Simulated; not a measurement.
Values are calculated unless marked as measured or tabulated.
Valence configurations of Bk II (all share [Rn]). Code: a radial shooting solver on a logarithmic mesh with Libxc functionals. Model: scalar-relativistic Kohn-Sham, PBE, spin-polarised, spherical densities, point nucleus; open shells are filled with parallel spins first (spin-orbit coupling, left out, can overturn this in heavy ions). Order these by energy: 5f9 7s1; 5f8 7s2; 5f6.5 7s1 7p2.5; 5f8.5 6d0.5 7s1; 5f9 6d0.5 7s0.5; 5f10; 5f9 7p1; 5f8.5 7s1 7p0.5; 5f9.5 7s0.5; 5f9 6d1.

Answer. From the lowest, in eV above it: 5f9 7s1 0.000; 5f8.5 6d0.5 7s1 0.919; 5f9.5 7s0.5 0.956; 5f8 7s2 1.316; 5f9 6d0.5 7s0.5 1.335; 5f8.5 7s1 7p0.5 2.057; 5f10 2.490; 5f9 6d1 2.693; 5f9 7p1 4.304; 5f6.5 7s1 7p2.5 24.890. NIST lists [Rn] 5f9 7s1 as the ground configuration; this level of theory agrees among the configurations tried. The energies are those of spherical high-spin densities, not of single terms.

Timing: 10 timed runs behind this took 0.45 to 0.72 s of wall time each (median 0.59 s), on one thread (processor not recorded).
